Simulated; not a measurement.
`O=C=[N][InH2]` + dimethylamine → `C[N](C)[InH2]` + `N=C=O` at 500 K and 1 bar (ligand exchange at the In–N bond).

Calculated with an electronic-structure code (gas phase, PBE0-D4/def2-TZVP geometries, no zero-point term in ΔE). CBS: MP2 limit from def2 TZ/QZ plus the TZ coupled-cluster correction, frozen cores. This one scheme is used for every species. Elements past krypton have def2 core potentials. For In outer-core shells are correlated without core-valence functions, which leaves a few kJ/mol of doubt a bond. Each species was taken in one conformer, which may not be the lowest.

| species | CCSD(T)/CBS energy (Eh) | H − E (kJ/mol) | S (J/(mol·K)) |
| --- | --- | --- | --- |
| `O=C=[N][InH2]` | -358.93890 | 100.6 | 373.4 |
| `CNC` | -135.00321 | 273.8 | 313.8 |
| `C[N](C)[InH2]` | -325.40049 | 291.6 | 403.4 |
| `N=C=O` | -168.51995 | 77.7 | 264.2 |

H − E and S are ideal-gas, rigid-rotor, harmonic terms from PBE0-D4/def2-TZVP, for one conformer and one mirror image of each species. 1 Eh = 2625.50 kJ/mol, R = 8.31446 J/(mol·K).

Task: By hand: ΔE, ΔH, ΔS and ΔG.

Result: ΔE = (-325.40049) + (-168.51995) − (-358.93890) − (-135.00321) = 0.02167 Eh = 56.9 kJ/mol. Δ(H − E) = 291.6 + 77.7 − 100.6 − 273.8 = -5.1, so ΔH = 51.8 kJ/mol. ΔS = 403.4 + 264.2 − 373.4 − 313.8 = -19.6 J/(mol·K). ΔG = 51.8 − 500 × (-19.6)/1000 = 61.6 kJ/mol.

Task: By hand: the equilibrium constant, and the temperature at which ΔG would vanish if ΔH and ΔS stayed fixed.

Result: log₁₀ K = −ΔG/(RT ln 10) = -6.4. ΔH and −TΔS have one sign here, so there is no such temperature.

ΔH outweighs TΔS. A doubt of 5 kJ/mol in ΔE shifts log₁₀ K by 0.5 here. Other conformers and mirror images would add mixing entropy, several J/(mol·K) or more a flexible species. These are equilibria of isolated gas molecules and say nothing of rates. Largest T1 diagnostic: 0.018 (customary marks: 0.02 for closed shells, 0.045 for open ones).

Wall-clock times of runs on species here (4 to 12 atoms): PBE0-D4/def2-TZVP relaxation (4 runs), 12 to 21 s each; PBE0-D4/def2-TZVP vibrational analysis (4 runs), 16 s to 2.3 min each. They ran on 2 to 4 threads of Intel Xeon 6975P-C (where recorded). Some hosts were shared with other jobs. The program was a development build.
